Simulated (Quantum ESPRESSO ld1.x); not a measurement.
Values are calculated unless marked as measured or tabulated.
Species: Cf LVI. Configuration: [Kr] 4d7 (the NIST ground configuration). Level of theory: scalar-relativistic Kohn-Sham, revPBE, spin-unpolarised, spherical densities, point nucleus (ld1.x of Quantum ESPRESSO 7.5).

Normalised radial functions P(r) = r R(r), r in bohr:

| r | 3p | 4d |
|---|---|---|
| 0.0007519 | 0.0174 | 0.0000 |
| 0.001095 | 0.0314 | 0.0001 |
| 0.001608 | 0.0573 | 0.0003 |
| 0.002341 | 0.1028 | 0.0009 |
| 0.003438 | 0.1848 | 0.0024 |
| 0.005047 | 0.3263 | 0.0065 |
| 0.007351 | 0.5523 | 0.0171 |
| 0.01079 | 0.8978 | 0.0449 |
| 0.01584 | 1.3395 | 0.1128 |
| 0.02308 | 1.7226 | 0.2604 |
| 0.03388 | 1.7040 | 0.5518 |
| 0.04934 | 0.8171 | 0.9826 |
| 0.07244 | -1.0277 | 1.3594 |
| 0.1064 | -2.7200 | 1.0956 |
| 0.1549 | -2.7105 | -0.2414 |
| 0.2274 | -1.2778 | -1.8614 |
| 0.3339 | -0.2405 | -1.9203 |
| 0.4863 | -0.0138 | -0.7395 |
| 0.7139 | -0.0001 | -0.0827 |
| 1.04 | 0.0000 | -0.0018 |
| 1.527 | 0.0000 | 0.0000 |

3p: eigenvalue -8190.6 eV, 1 radial node at r = 0.0595 bohr, <r> = 0.138 bohr, 90 % of the charge inside 0.207 bohr. 4d: eigenvalue -3423.5 eV, 1 radial node at r = 0.147 bohr, <r> = 0.286 bohr, 90 % of the charge inside 0.416 bohr.

The calculation behind this took 0.72 s on one thread of Intel Xeon at 2.6 GHz. The host was shared with other jobs, which can slow a run.
